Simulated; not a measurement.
Trial structure: [Hf(OH)4]+ (intended: bonds 4 Hf–O, 4 H–O), every atom displaced at random, sigma 0.40 A.

```xyz
9

Hf     0.0727    -0.1235    -0.3341
O      1.6893    -0.9082    -1.1652
H      1.6254     0.0685    -0.3879
O      0.3751     0.3002     1.9780
H      0.9420     0.7693     1.3810
O     -0.2411     1.5739    -1.1054
H     -1.2159     1.4830    -0.7799
O     -1.4646    -1.6740    -0.1349
H     -1.7829    -1.4893     0.5485
```
Charge +1, spin multiplicity 2.

Q: Where does a relaxation with PBE0/def2-TZVP with def2 ECPs, unrestricted as run take it?

A: After 16 energy evaluations the energy has fallen by 217.6 kcal/mol and it has the intended bonding, four terminal OH groups on Hf; the short Hf···H contacts of the start open up. Against the start: No longer counted as bonds: Hf1–H3 (1.57 → 2.83 Å), Hf1–H5 (2.12 → 2.81 Å), Hf1–H7 (2.11 → 2.81 Å), Hf1–H9 (2.47 → 2.83 Å). No new bonds form; the stretched O2–H3 bond shortens (1.25 → 0.96 Å). The end point (C2): minimum.

Final geometry:
```xyz
9

Hf     0.0478    -0.3114    -0.1179
O      1.6866    -0.7877    -0.9080
H      2.4585    -1.1513    -1.3422
O      0.1255     0.8869     1.5210
H      0.7124     1.5884     1.8389
O     -0.5093     1.5839    -0.5927
H     -1.2894     2.1365    -0.4391
O     -1.3166    -1.5993     0.0108
H     -1.9156    -2.3460     0.0292
```

At the end point <S²> = 0.77. Spin–orbit coupling is left out, which matters for heavy atoms. The multiplicity was held at 2; other spin states were not compared, and one may lie lower. Bonds are judged by distance (1.2 times the sum of covalent radii, 1.32 for bridging hydrogen, 1.5 where pieces are held stiffly; atoms across a flat four-ring of two O, N, S or halogen bridges, and doubly bridged s-block atoms, are not joined).
